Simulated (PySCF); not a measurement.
# Electronic absorption of C6H6O3

Compound: C6H6O3.
Numbering: `[CH3:1][O:2][C:3](=[O:4])[c:5]1[cH:6][cH:7][cH:8][o:9]1` (hydrogens: H10, H11, H12 on C1; H13 on C6; H14 on C7; H15 on C8)

Level of theory: PySCF, TDDFT wB97X-D/def2-SVPD, vertical, gas phase, core orbitals frozen in the response. The structure is a single PBE0-D3(BJ)/def2-SVP conformer in the gas phase; no vibrational or solvent corrections. Torsions of this conformer, `[CH3:1][O:2][C:3](=[O:4])[c:5]1[cH:6][cH:7][cH:8][o:9]1`: C1–O2–C3–O4 -1°, O2–C3–C5–C6 -179°.

Question: List the vertical singlet excitations with oscillator strengths and describe the spectrum.

Answer: 

```
state  E (eV)  λ (nm)  ν̃ (cm⁻¹)       f  main configurations (H = HOMO, L = LUMO)
   S1    5.39   230.0      43480   0.350                    H→L (86%), H-1→L (10%)
   S2    5.41   229.0      43660   0.045                    H-1→L (81%), H→L (11%)
   S3    6.49   191.1      52330   0.017                  H-2→L (78%), H→L+3 (17%)
   S4    7.14   173.7      57580  0.0031                  H→L+1 (72%), H→L+2 (19%)
   S5    7.21   171.9      58180   0.029                               H-3→L (83%)
   S6    7.50   165.4      60480   0.250     H→L+3 (71%), H-2→L (13%), H-3→L (10%)
   S7    7.91   156.8      63780   0.038     H→L+2 (32%), H→L+4 (30%), H→L+5 (17%)
   S8    8.06   153.8      65020  0.0001                               H-4→L (86%)
   S9    8.22   150.8      66310  0.0001                               H-5→L (90%)
  S10    8.28   149.8      66780  0.0003                  H→L+4 (56%), H→L+5 (29%)
```

Triplets, Tamm–Dancoff:

| state | E (eV) | λ (nm) | main configurations (H = HOMO, L = LUMO) |
| --- | --- | --- | --- |
| T1 | 3.57 | 347.1 | H→L (91%) |
| T2 | 5.02 | 247.0 | H-1→L (88%) |
| T3 | 5.09 | 243.5 | H-2→L (68%), H→L+3 (25%) |
| T4 | 5.76 | 215.2 | H-3→L (76%) |

The lowest singlet comes at 230 nm (520 kJ/mol) in the ultraviolet; it is strong; its leading configuration is HOMO→LUMO (86%). The lowest level is also the most intense of those listed (f = 0.350). Löwdin shares by element: HOMO carbon 77% or more (atoms not listed hold the other 23%); LUMO carbon 45% or more, oxygen 15% or more (atoms not listed hold the other 40%). The oscillator strengths of these states sum to 0.733; summed over the whole spectrum of an exact calculation they would give the number of electrons, 66 (Thomas–Reiche–Kuhn). Orbital energies (eV): HOMO-3 -10.87, HOMO-2 -10.41, HOMO-1 -10.30, HOMO -8.91, LUMO 0.45, LUMO+1 2.27, LUMO+2 2.65. Of the 10 states listed, 6 reach f = 0.01 and 3 stay under 0.0005. No computed singlet lies in the visible range (380 to 750 nm); the lowest, at 230 nm, stands 2.13 eV above its violet end (3.26 eV). The vertical ionisation energy (ΔSCF) is 9.10 eV, 0.82 eV above S10. The window holds the lowest 10 singlets.

Time: 1.8 min wall. Hardware: one thread of an Arm Neoverse V1 (shared host).
